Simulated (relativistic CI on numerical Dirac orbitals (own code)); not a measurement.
# Electric-dipole lines of Ts16+

Method of calculation: Dirac-Coulomb-Breit CI, orbitals from a KLI potential per configuration, model QED, unscaled Slater integrals (own radial code, finite nucleus).

Configurations in the expansion (outside the closed core [Xe] 4f14 5d10): 5f14 6s2 6p6 6d, 5f14 6s2 6p6 7s, 5f14 6s2 6p6 6f, 5f14 6s2 6p5 6d2, 5f14 6s2 6p6 7p, 5f14 6s2 6p6 5g, 5f14 6s2 6p6 6g, 5f14 6s2 6p5 6d 6f, 5f14 6s2 6p6 7d, 5f14 6s 6p6 6d2, 5f13 6s2 6p6 6d 5g, 5f14 6s2 6p6 8s, 5f14 6s2 6p5 6d 7s, 5f13 6s2 6p6 6d2. Double excitations out of closed p, d and f shells are left out; levels of such configurations are missing from the list, as are those of other unlisted configurations, and high levels can miss mixing partners.

```
λ vac (Å)                           Lower                             Upper   A (s⁻¹)        gf  Branching (%)
   81.527      5f14 6s2 6p6 6d 2D_3/2 [1]    5f13 6s2 6p6 6d2 2D°_3/2 [154]  1.03e+12  4.11e+00           87.6
   82.273      5f14 6s2 6p6 6d 2D_5/2 [2]    5f14 6s2 6p5 6d2 2D°_5/2 [195]  9.37e+11  5.71e+00          100.0
   82.304      5f14 6s2 6p6 6d 2D_5/2 [2]    5f14 6s2 6p5 6d2 2F°_7/2 [194]  7.02e+11  5.70e+00          100.0
   86.388      5f14 6s2 6p6 6d 2D_3/2 [1]     5f13 6s2 6p6 6d2 2F°_5/2 [92]  4.31e+11  2.90e+00           99.8
   115.40      5f14 6s2 6p6 6d 2D_3/2 [1]   5f14 6s2 6p5 6d 7s 2F°_5/2 [45]  3.10e+11  3.71e+00           99.9
   116.49      5f14 6s2 6p6 6d 2D_5/2 [2]   5f14 6s2 6p5 6d 7s 2F°_7/2 [48]  1.77e+11  2.89e+00          100.0
   141.25      5f14 6s2 6p6 6d 2D_3/2 [1]      5f14 6s2 6p6 6f 2F°_5/2 [33]  5.60e+11  1.00e+01          100.0
   142.89    5f14 6s2 6p5 6d2 4F°_5/2 [7]   5f14 6s2 6p5 6d 6f 4G_7/2 [142]  3.65e+11  8.93e+00            n/a
   143.28    5f14 6s2 6p5 6d2 2G°_7/2 [8]   5f14 6s2 6p5 6d 6f 2G_9/2 [150]  2.67e+11  8.21e+00            n/a
   145.31    5f14 6s2 6p5 6d2 2G°_7/2 [8]   5f14 6s2 6p5 6d 6f 2H_9/2 [139]  2.23e+11  7.05e+00            n/a
   145.51    5f14 6s2 6p5 6d2 4D°_1/2 [6]   5f14 6s2 6p5 6d 6f 4F_3/2 [114]  3.45e+11  4.38e+00            n/a
   146.03   5f14 6s2 6p5 6d2 4G°_9/2 [12]  5f14 6s2 6p5 6d 6f 4H_11/2 [178]  2.80e+11  1.07e+01            n/a
   146.16   5f14 6s2 6p5 6d2 2G°_7/2 [16]   5f14 6s2 6p5 6d 6f 2G_9/2 [193]  3.61e+11  1.15e+01            n/a
   146.35      5f14 6s2 6p6 7s 2S_1/2 [3]   5f14 6s2 6p5 6d 7s 2P°_1/2 [55]  6.04e+11  3.88e+00           99.8
   146.36      5f14 6s2 6p6 7s 2S_1/2 [3]   5f14 6s2 6p5 6d 7s 2P°_3/2 [54]  6.09e+11  7.82e+00           83.0
   146.39  5f14 6s2 6p5 6d2 2H°_11/2 [15]  5f14 6s2 6p5 6d 6f 4H_13/2 [188]  2.55e+11  1.15e+01            n/a
   147.41  5f14 6s2 6p5 6d2 2H°_11/2 [15]  5f14 6s2 6p5 6d 6f 4H_13/2 [184]  1.91e+11  8.70e+00            n/a
   149.53      5f14 6s2 6p6 6d 2D_5/2 [2]     5f14 6s2 6p5 6d2 2P°_3/2 [37]  3.72e+11  4.99e+00           98.5
   152.04      5f14 6s2 6p6 6d 2D_5/2 [2]     5f14 6s2 6p5 6d2 2F°_7/2 [36]  3.35e+11  9.30e+00          100.0
   161.74   5f14 6s2 6p5 6d2 4G°_9/2 [12]  5f14 6s2 6p5 6d 6f 2H_11/2 [123]  1.37e+11  6.46e+00            n/a
```

Terms are leading LS components. Brackets give the number of a level in order of energy, since labels repeat. The list gives strong lines, with weight on those to low levels, without lines whose two gauges differ by over a factor of 2.5, among the lowest 200 of 548 levels, so that lines to higher ones, which can be the strongest, are missing. Levels whose partners in the same complex of configurations lie outside the list can be far off, and so can their lines. Rates are taken at the computed energies, electric ones in the length gauge.

At this charge energies of transitions that change n are usually good to better than 1 %, and those within a shell (Δn = 0) to a few per cent.

LS names give the leading component of a level, which can be under half, so a name can repeat, a term be missing and a line seem to break the LS rules.

The calculation behind this took 2.8 s on one thread of Arm Neoverse N1. The host was shared, so the time is rough.
